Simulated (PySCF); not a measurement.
Settings: PySCF, density fitting, no solvent, no relativity; the PBE0-D3(BJ)/def2-SVP geometry of a molecule is the same in every run. Shieldings use GIAOs. All basis functions are spherical. Basis functions per molecule: 107–127 in cc-pVDZ, 183–227 in 6-311+G(2d,p).

Mean 1H shielding (ppm):

```tsv
molecule	PBE0/cc-pVDZ	PBE0/6-311+G(2d,p)
[BH2-]1COC[NH2+]1	28.11	28.23
[NH3+][B@H-]1CCO1	28.64	28.76
N#CC([SiH3])=C=S	26.83	26.72
C=C[B@@H-]([NH3+])O	27.98	28.12
CNB(C)O	29.77	29.90
C=CO[BH2-][NH3+]	27.89	27.96
N#CB(C#N)C[SiH3]	28.05	28.00
C#C[Si@H]([SiH3])C#N	27.64	?
```

**Question.** What should PBE0/6-311+G(2d,p) give for `C#C[Si@H]([SiH3])C#N`?

**Answer.** The basis change moves the other 7 molecules by +0.06 ppm on average (standard deviation 0.10), which puts `C#C[Si@H]([SiH3])C#N` at 27.64 + 0.06 = 27.70 ppm. A straight line through the pairs, y = 1.076x − 2.09, gives 27.66 ppm. The run gave 27.57 ppm: the mean change misses by 0.13, the line by 0.09 ppm.

**Question.** Which of the two rules would one have trusted beforehand?

**Answer.** Leaving out each listed molecule in turn and predicting it from the rest, the mean change misses by 0.093 ppm on average and the line by 0.097; so neither has a clear lead.

**Question.** How even is the effect, and which conclusions about the order would change?

**Answer.** Among the 7 molecules with both values given it runs from -0.11 ppm for `N#CC([SiH3])=C=S` to +0.14 ppm for `C=C[B@@H-]([NH3+])O`; `C#C[Si@H]([SiH3])C#N` moves by -0.07 ppm, inside this range. The change is not of one sign for all. Of the 21 pairs among the 7, 1 changes order, the widest-spaced at PBE0/cc-pVDZ being `N#CB(C#N)C[SiH3]` and `C=C[B@@H-]([NH3+])O`, 0.07 ppm apart there.

The figures describe these molecules alone; neither level is taken as the truth.

Wall times with 9 to 13 atoms in the input: PBE0/cc-pVDZ NMR shielding (8 runs), 7.1 to 13 s each; PBE0/6-311+G(2d,p) NMR shielding (8 runs), 15 to 28 s each. They ran on one thread of various AMD EPYC, Arm Neoverse and Intel Xeon processors. Each time covers all that its run computed. The hosts were shared with other jobs.
